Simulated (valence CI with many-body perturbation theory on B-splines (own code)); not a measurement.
Which ion has this spectrum?

A relativistic CI+MBPT calculation for an atom or ion with 31 electrons gives these levels (eV):

```
  J  Parity       E     g
1/2     odd     0.0  0.65
1/2    even   192.8  2.03
3/2     odd   697.5  1.32
3/2    even   865.7  1.61
5/2    even   880.7  1.33
3/2    even   899.2  1.01
1/2    even   902.2  1.30
3/2    even   981.6  0.80
3/2     odd  1090.9  1.31
5/2    even  1110.2  1.19
3/2     odd  1135.2  0.51
5/2     odd  1149.8  1.01
1/2     odd  1171.4  0.42
3/2     odd  1176.1  1.23
```

The energies are calculated, and their last digits are not significant.

**Question.** Which is it?
A. Bh76+
B. Sg75+
C. Db74+
D. Hs77+

**Answer.** B. Sg75+, ground level (4s^2 4p1/2) J=1/2.

Time and hardware: the calculation behind this needed 1.7 min on one thread of Arm Neoverse V2. The host was shared with other jobs, which can slow a run.
